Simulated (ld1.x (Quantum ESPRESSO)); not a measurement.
## Am: variants of one PAW potential

Base potential:

```json
{
  "Element": "Am (Z = 95)",
  "Generator": "ld1.x (Quantum ESPRESSO) 7.5",
  "Type": "PAW",
  "Functional": "LDA (PZ)",
  "Relativity": "scalar-relativistic",
  "Frozen core": "[Xe] 4f14 5d10",
  "Valence charge": "17",
  "Reference configuration": "5f7 6s2 6p6 6d0 7s2 7p0",
  "Partial waves": "6s (bound): rcut 1.75, rcutus 2.20 bohr; 7s (bound): rcut 1.75, rcutus 2.20 bohr; 6p (bound): rcut 2.30, rcutus 3.15 bohr; 7p (bound, empty): rcut 2.30, rcutus 3.15 bohr; 6d (bound, empty): rcut 2.60, rcutus 3.00 bohr; 6d channel at 2.75 Ry: rcut 2.60, rcutus 3.00 bohr; 5f (bound): rcut 1.05, rcutus 1.15 bohr; 5f channel at 0.15 Ry: rcut 1.05, rcutus 1.15 bohr",
  "Local potential": "all-electron potential smoothed inside 1.10 bohr (lloc = -1)",
  "Core correction": "a·sin(br)/r model core, default radius (core density twice the valence density)",
  "Augmentation charge": "PSQ, radius 0.95 bohr"
}
```

Cutoffs, loose and tight: the cutoffs (Ry, on a coarse ladder) from which the occupation-weighted sum of valence levels, in a spherical-Bessel basis at the reference potential, stays within 10 and 1 mRy of its value at 400 Ry. They do not see the model core or the augmentation charge, which bear on the density cutoff. Test errors are all-electron minus pseudo excitation energies from the reference, over the configurations 5f7 6s2 6p6 6d0 7s1 7p0; 5f7 6s2 6p6 6d0 7s0 7p0; 5f6 6s2 6p6 6d0 7s0 7p0; 5f8 6s2 6p6 6d0 7s0 7p0; 5f7 6s2 6p5 6d0 7s2 7p0; 5f6 6s2 6p6 6d1 7s1 7p0; 5f7 6s2 6p6 6d0 7s1 7p1 (two spin-polarised tests are not counted in the largest error). A dash means not determined; rows that change the core or the reference have their own tests. The largest error is taken over the tests solved by every variant that gives reliable tests at all: 5f6 6s2 6p6 6d0 7s0 7p0; 5f6 6s2 6p6 6d1 7s1 7p0; 5f7 6s2 6p5 6d0 7s2 7p0; 5f7 6s2 6p6 6d0 7s0 7p0; 5f7 6s2 6p6 6d0 7s1 7p0; 5f7 6s2 6p6 6d0 7s1 7p1; 5f8 6s2 6p6 6d0 7s0 7p0.

A true bound ghost makes a file unfit for plane-wave use even where its test errors are small: the radial tests pick states by their node count and pass the ghost by.

Cutoffs are not given where the Bessel-basis levels miss the radial ones by over 6 mRy, ghosts where they miss by over 20 mRy; a channel whose overlap is not positive is not tested.

The default core radius of the base comes out at 0.98 bohr.

A file whose overlap is not positive is unfit for use, and its test errors describe a broken file.

| change | outcome | bound ghosts | largest test error (meV) |
| --- | --- | --- | --- |
| base | generated, overlap not positive | s (p not tested, overlap not positive) | -212 |
| core correction a·sin(br)/r model core, default radius (ld1.x builds one for every PAW set, though the input has nlcc=.false.) | generated, overlap not positive | s (p not tested, overlap not positive) | -243 |
| core correction a·sin(br)/r model core inside 0.50 bohr | generated, overlap not positive | s (p not tested, overlap not positive) | -215 |
| core correction a·sin(br)/r model core inside 0.66 bohr | generated, overlap not positive | s (p not tested, overlap not positive) | -214 |
| core correction a·sin(br)/r model core inside 0.76 bohr | generated, overlap not positive | s (p not tested, overlap not positive) | -214 |
| core correction a·sin(br)/r model core inside 0.96 bohr | generated, overlap not positive | s (p not tested, overlap not positive) | -212 |
| core correction a·sin(br)/r model core inside 1.04 bohr | generated, overlap not positive | s (p not tested, overlap not positive) | -212 |
| core correction a·sin(br)/r model core inside 1.24 bohr | generated, overlap not positive | s (p not tested, overlap not positive) | -212 |
| core correction a·sin(br)/r model core inside 1.38 bohr | generated, overlap not positive | s (p not tested, overlap not positive) | -214 |

Time and hardware: 9 timed runs behind this needed 5.7 to 5.9 s of wall time each (median 5.8 s), on one thread (processor not recorded).
